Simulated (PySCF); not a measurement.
Work out the structure from these simulated measurements.

Formula: C6H9P.

- Rotational structure: rotational constants A, B, C: 3.214, 1.730, 1.302 GHz [GFN2-xTB]
- NMR, other nuclei: isotropic shieldings of nuclei other than C and H, by class: 383 (1 P) ppm [GIAO PBE0/pcSseg-1]
- Polarisability: 97.5 au [B3LYP/def2-SVPD]
- Dipole: 1.16 D [B3LYP/def2-SVPD]
- 13C NMR: chemical shifts (computed TMS as zero) by class: 154.3 (1 C), 126.5 (1 C), 105.2 (1 C), 89.5 (1 C), 24.6 (1 C), 19.0 (1 C) ppm [GIAO PBE0/pcSseg-1]
- UV, first state: lowest singlet excitation: 5.18 eV (239 nm, f = 0.055) [TDDFT B3LYP/def2-SVPD]

Gas-phase values; electronic properties from PySCF, density fitting. Levels stand in brackets. Isolated species at its GFN2-xTB geometry (one conformer only). Each NMR value is the plain mean over a class of atoms that symmetry, rotation or inversion makes alike.

Question: Give a SMILES that accounts for the data.

Answer: Numbering: `[CH:1]#[C:2][P:3]([CH3:4])[C:5](=[CH2:6])[CH3:7]`. 6 carbons fall into 6 classes; from least to most shielded: fully substituted alkene carbon [C5] (154.3 ppm), terminal =CH2 carbon [C6] (126.5 ppm), terminal alkyne carbon [C1] (105.2 ppm), alkyne carbon [C2] (89.5 ppm), allylic carbon [C7] (24.6 ppm), sp3 carbon bound to phosphorus [C4] (19.0 ppm). The other shieldings belong to: 383 ppm, phosphine phosphorus [P3]. S1 is mainly HOMO→LUMO (weight 0.76); the largest Löwdin shares of the orbital it empties are 0.41 on the phosphine phosphorus, 0.12 on the fully substituted alkene carbon, 0.11 on the terminal =CH2 carbon and 0.11 on the alkyne carbon, of the orbital it fills 0.20 on the terminal =CH2 carbon, 0.19 on the fully substituted alkene carbon, 0.16 on the phosphine phosphorus and 0.09 on the terminal alkyne carbon. The optimised geometry has point group C1 and is an asymmetric top. Structure: `C(C)(P(C#C)C)=C`. Computed isomers that give other values at the same levels: `C#CCPC(=C)C` (13C chemical shifts (computed TMS as zero) by class: 155.0 (1 C), 125.5 (1 C), 84.6 (1 C), 77.2 (1 C), 24.7 (1 C), 16.3 (1 C) ppm); `Cc1c[pH]c(C)c1` (13C chemical shifts (computed TMS as zero) by class: 160.3 (1 C), 158.7 (1 C), 145.1 (1 C), 129.9 (1 C), 21.9 (1 C), 21.4 (1 C) ppm); `CC#CPC1CC1` (13C chemical shifts (computed TMS as zero) by class: 108.8 (1 C), 80.1 (1 C), 9.4 (1 C), 6.2 (1 C), 6.0 (2 C) ppm). The assignments are read from this structure; whether some other isomer fits the data as well wasn't checked.

Shape of the structure used: `[CH:1]#[C:2][P:3]([CH3:4])[C:5](=[CH2:6])[CH3:7]`: C2–P3–C5–C6 -7°.

Wall-clock times with 16 atoms in the input: PBE0/pcSseg-1 NMR shielding (4 runs), 22 to 61 s each; TDDFT B3LYP/def2-SVPD, 93 s. They ran on one thread of Arm Neoverse V1 (where recorded). Each time covers all that its run computed. Some hosts were shared with other jobs, which can slow a run.
